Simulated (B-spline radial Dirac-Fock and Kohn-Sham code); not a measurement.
Pa⁶⁰⁺: eigenvalues, ΔSCF and the reference

System: protactinium as Pa⁶⁰⁺, [Ar] 3d10 4s2 4p1.

The density-functional columns are spherical, spin-unpolarised Dirac-Kohn-Sham results without Breit or QED terms: −ε is minus the orbital energy of the initial state and ΔSCF the difference of two total energies. The reference in the last column comes from relaxed Dirac-Fock hole states (ΔSCF) with Breit and QED corrections and a finite nucleus. All numbers are from a radial B-spline solver, in eV; a selection of levels is shown. The Kohn-Sham columns are given as differences from the reference. For the 1s level of heavy atoms much of the gap between ΔSCF and the reference is the Breit and QED part, -707.8 eV here; for other levels the error of the functional can be larger.

| level | LDA −ε − DF | LDA ΔSCF − DF | Dirac-Fock |
| --- | --- | --- | --- |
| 1s | -96.0 | +704.1 | 116296.1 |
| 2s | -217.7 | -31.8 | 24741.1 |
| 2p1/2 | -143.0 | +89.1 | 23955.3 |
| 2p3/2 | -181.2 | +8.4 | 20355.4 |
| 3s | -133.5 | -56.3 | 8796.8 |
| 3p1/2 | -104.1 | -21.8 | 8450.5 |
| 3p3/2 | -104.0 | -30.1 | 7577.6 |
| 3d3/2 | -77.6 | +7.7 | 7056.8 |
| 3d5/2 | -81.0 | +1.6 | 6878.5 |
| 4s | -21.2 | +18.1 | 4297.5 |
| 4p | -29.0 | +9.0 | 3961.7 |

Values without a named source are computed, but for edge energies of neutral atoms, which are taken from tables.
